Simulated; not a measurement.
Calculated with an electronic-structure code (gas phase, PBE0-D4/def2-TZVP geometries, no zero-point term in ΔE). CBS: MP2 limit from def2 TZ/QZ plus the TZ coupled-cluster correction, frozen cores. This one scheme is used for every species. Functionals use def2-TZVPP. Each species was taken in one conformer, which may not be the lowest.

`COB(C)[SiH3]` + NH₃ → `CB(N)[SiH3]` + CH₃OH  (ligand exchange at a B–O bond)

`COB(C)[SiH3]`:

```xyz
14

C    -1.444    1.539   -0.187
O    -1.309    0.165    0.100
B    -0.137   -0.504    0.123
C    -0.189   -2.030    0.467
Si    1.656    0.412   -0.266
H    -2.109    1.657   -1.044
H    -0.482    2.008   -0.415
H    -1.888    2.039    0.676
H     0.435   -2.248    1.341
H    -1.202   -2.390    0.659
H     0.246   -2.620   -0.349
H     1.693    1.041   -1.620
H     2.774   -0.569   -0.199
H     1.955    1.500    0.713
```

NH₃:

Z-matrix (Å, degrees):
```
N
H 1 1.013
H 1 1.013 2 107.1
H 1 1.013 2 107.1 3 -114.5
```

`CB(N)[SiH3]`:

Z-matrix (Å, degrees):
```
C
B 1 1.573
H 1 1.095 2 110.8
H 1 1.095 2 113.7 3 121.7
H 1 1.095 2 110.7 3 -116.7
N 2 1.392 1 120.4 3 -121.9
Si 2 2.029 1 121.5 3 58.1
H 6 1.006 2 123.8 1 -180.0
H 6 1.009 2 122.7 1 0.1
H 7 1.492 2 111.7 1 59.2
H 7 1.494 2 112.3 1 179.6
H 7 1.492 2 111.6 1 -60.0
```

CH₃OH:

Z-matrix (Å, degrees):
```
C
O 1 1.409
H 1 1.097 2 112.4
H 1 1.090 2 107.0 3 -118.5
H 1 1.097 2 112.4 3 123.0
H 2 0.959 1 108.5 3 -61.6
```

| level | ΔE (kJ/mol) |
| --- | --- |
| LDA (SPW92) | 3.8 |
| CAM-B3LYP-D4 | 4.8 |

Q: What does CCSD(T)/CBS give? (Estimate.)

A: Computed: +4.9 kJ/mol. The listed levels differ from it by -1.1, -0.1 kJ/mol.

Largest T1 diagnostic among the species: 0.014.

The D4 term adds +3.7 kJ/mol with B3LYP and +2.3 kJ/mol with PBE0; it sums over pairs of atoms, weighted by their polarisabilities, and B3LYP, whose exchange is more repulsive, gets the larger term. Leaving LDA and LC-ωPBE aside and taking each functional with its dispersion term where it has one, the values, not all of them listed here, spread over 7.4 kJ/mol, from HSE06-D4 to B97M-V. LDA lies +3.2 kJ/mol from PBE without D4.

CCSD(T)/CBS has its own doubt, a few kJ/mol and more with outer-core shells, so smaller differences from it don't rank the levels.

B3LYP here is the variant with VWN-RPA as its local correlation; programs differ in this.

Wall-clock times of runs on species here (4 to 14 atoms): PBE0-D4/def2-TZVPP single point (4 runs), 0.46 to 5 s each; LC-wPBE/def2-TZVPP single point (3 runs), 0.75 to 4.6 s each; B3LYP-D4/def2-TZVPP single point (4 runs), 0.83 to 8.5 s each; B97M-V/def2-TZVPP single point (4 runs), 1.2 to 17 s each; PBE0-D4/def2-TZVP vibrational analysis (4 runs), 7.5 s to 3.9 min each; CCSD(T)/def2-TZVPP single point (4 runs), 1.6 s to 12 min each. They ran on 2 to 4 threads of various AMD EPYC, Arm Neoverse and Intel Xeon processors (where recorded). Some hosts were shared with other jobs. The program was a development build.
